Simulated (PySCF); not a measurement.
C$_{3}$H$_{3}$BrF$_{2}$, singlet, at a GFN2-xTB geometry.

PySCF was given this input:
```python
from pyscf import gto, scf

mol = gto.Mole()
mol.atom = '''
    F    -2.40485863   -0.72919709   -0.95703143
    C    -1.22486586   -0.07361400   -1.09559303
    F    -1.22079362    0.42341964   -2.35825388
    C    -0.08080715   -1.02141137   -0.90847585
    C     0.87446675   -0.90158306   -0.00267926
    Br    0.99537520    0.49798336    1.25074567
    H    -1.22368070    0.77557997   -0.39606206
    H    -0.07455006   -1.85867824   -1.59190696
    H     1.67820661   -1.61467184    0.08992715
'''
mol.basis = 'sto-3g'
mol.verbose = 4
mol.max_memory = 1800
mol.build()

mf = scf.RHF(mol)
mf = mf.density_fit(auxbasis='def2-universal-jkfit')
mf.kernel()
```

Problem. Estimate the HOMO energy that DF-HF/STO-3G (PySCF) returns for this input.

Solution. -8.23 eV

Problem. What is the computed dipole moment (DF-HF/STO-3G)?

Solution. 1.43 D

Problem. Estimate the number of basis functions that DF-HF/STO-3G returns for this input.

Solution. 46

Problem. Give the total energy at the level DF-HF/STO-3G.

Solution. -2854.6589 Eh

Problem. Give the Mulliken (on the basis functions themselves) charges in atom order at the level DF-HF/STO-3G.

Solution. F1 -0.16, C2 0.24, F3 -0.16, C4 -0.08, C5 -0.10, Br6 0.01, H7 0.07, H8 0.09, H9 0.09
